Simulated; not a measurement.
Results of a calculation; reference values are marked as such.
Np, 93 electrons, occupied as [Rn] 5f4 6d1 7s2. Code: a radial shooting solver on a logarithmic mesh with Libxc functionals. Model: Dirac Kohn-Sham, BLYP, spin-unpolarised, spherical densities, finite nucleus; open shells are shared between the two j in proportion to 2j + 1; Fermi nuclear charge, rms radius 5.7436 fm.

Spin-orbit splittings of the eigenvalues, e(l+1/2) - e(l-1/2), with zeta = 2 splitting/(2l+1) and mean radii in bohr:

| shell | occ. | splitting (eV) | zeta (eV) | <r> j=l-1/2 | <r> j=l+1/2 |
|---|---|---|---|---|---|
| 2p | 6 | 4040 | 2693 | 0.04494 | 0.05530 |
| 3p | 6 | 933.3 | 622.2 | 0.1359 | 0.1545 |
| 3d | 10 | 188.3 | 75.32 | 0.1332 | 0.1387 |
| 4p | 6 | 244.7 | 163.1 | 0.3126 | 0.3494 |
| 4d | 10 | 44.86 | 17.95 | 0.3456 | 0.3566 |
| 4f | 14 | 11.80 | 3.372 | 0.3448 | 0.3502 |
| 5p | 6 | 58.77 | 39.18 | 0.6788 | 0.7580 |
| 5d | 10 | 8.747 | 3.499 | 0.8465 | 0.8745 |
| 5f | 4 | 0.9621 | 0.2749 | 1.395 | 1.446 |
| 6p | 6 | 9.592 | 6.395 | 1.610 | 1.857 |
| 6d | 1 | 0.5112 | 0.2045 | 3.131 | 3.379 |

Timing: the run behind this took 0.16 s (wall time) on one thread (processor not recorded).
